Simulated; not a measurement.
U2+, configuration [Rn] 5f4. Calculated with a radial shooting solver on a logarithmic mesh with Libxc functionals: scalar-relativistic Kohn-Sham, PBE, spin-unpolarised, spherical densities, point nucleus.

Radial electron density D(r) = 4 pi r^2 rho(r):

```
   r/bohr * D(r) (the largest magnitude, 180, reaches the edge; | marks zero)
 0.002377 |                  *
 0.003195 |                        *
 0.004296 |                               *
 0.005776 |                                    *
 0.007703 |                                       *
  0.01036 |                                       *
  0.01392 |                                    *
  0.01872 |                                   *
  0.02517 |                                         *
  0.03384 |                                                   *
  0.04514 |                                                      *
  0.06068 |                                              *
  0.08159 |                                           *
   0.1097 |                                                    *
   0.1475 |                                              *
   0.1983 |                                *
   0.2645 |                                    *
   0.3556 |                                *
    0.478 |                *
   0.6427 |           *
   0.8641 |        *
    1.152 |    *
    1.549 |  *
    2.083 | *
    2.801 *
    3.766 *
    5.063 *
```

D(r) has 4 maxima, at r = 0.00855, 0.0423, 0.118, 0.293 bohr, and minima at 0.0173, 0.0747, 0.210 bohr, inside which lie 1.84, 10.83, 30.21 electrons.

Time and hardware: the run behind this took 0.16 s (wall time) on one thread (processor not recorded).
